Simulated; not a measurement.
## Which is lower?

The two ends of one reaction step of CH$_{5}$Cl$_{2}$Ga, singlet (PBE0-D4/def2-TZVP).

A:

Ga1  (0.669, 0.326, 0.417)
Cl2  (-0.724, -1.797, 1.540)
C3  (0.058, 0.157, -1.429)
Cl4  (-0.663, 1.564, 1.680)
H5  (-1.197, -0.697, 2.047)
H6  (2.033, 0.038, 1.110)
H7  (0.362, 1.041, -1.995)
H8  (-1.029, 0.089, -1.461)
H9  (0.491, -0.722, -1.909)
(Å)

B:

Ga1  (-0.770, 0.275, 0.421)
Cl2  (-1.904, -1.256, 1.397)
C3  (-0.029, 0.066, -1.363)
Cl4  (-0.641, 2.101, 1.530)
H5  (1.382, -0.985, 1.558)
H6  (1.654, -0.287, 1.577)
H7  (0.848, 0.702, -1.482)
H8  (-0.779, 0.362, -2.100)
H9  (0.239, -0.976, -1.538)
(Å)

Computed with an electronic-structure code (basis: def2-TZVPP); correlated methods freeze the cores. Filled d shells of the heavier atoms are correlated. The def2 sets are not built for correlating such inner shells, so the correlated values are less sure here. B3LYP uses VWN-RPA correlation.

Task: Which structure is lower at CCSD(T), and by how much? (An estimate is asked for; the value comes from the calculation.)

Result: The calculation gives: B, by 19.96 kcal/mol (electronic energy, against the other). By their contacts, A is a complex of CH₄ClGa ([CH3][GaH][Cl]) + HCl and B is a complex of CH₃Cl₂Ga ([CH3][Ga]([Cl])[Cl]) + H₂.

All methods give the same order:

```
      method  E(B) − E(A) (kcal/mol)
       SPW92                  -13.53
      PBE-D4                  -18.24
     BLYP-D4                  -19.41
   r2SCAN-D4                  -19.98
      B97M-V                  -18.34
     PBE0-D4                  -19.01
    B3LYP-D4                  -19.80
  r2SCAN0-D4                  -20.29
    BHLYP-D4                  -20.69
CAM-B3LYP-D4                  -19.04
     wB97X-V                  -19.76
     wB97M-V                  -19.19
      B2PLYP                  -20.68
    PBE-QIDH                  -20.24
  RPA on PBE                  -19.21
          HF                  -24.19
         MP2                  -21.08
        CCSD                  -20.07
     CCSD(T)                  -19.96
```

The T1 diagnostic stays at or below 0.011.

Labels in which every atom is bracketed show which atoms are joined, not bond orders.

For scale, one of the runs: CCSD(T)/def2-TZVPP, 233 basis functions, launched by `dft run in.yaml --threads 8 --pin off --events-out ev --progress --plain --max-ram 19148MiB`. Time: 81 s of wall clock on 8 CPU threads of an Arm Neoverse V1; the host was shared. Peak host memory: 3.9 GiB.
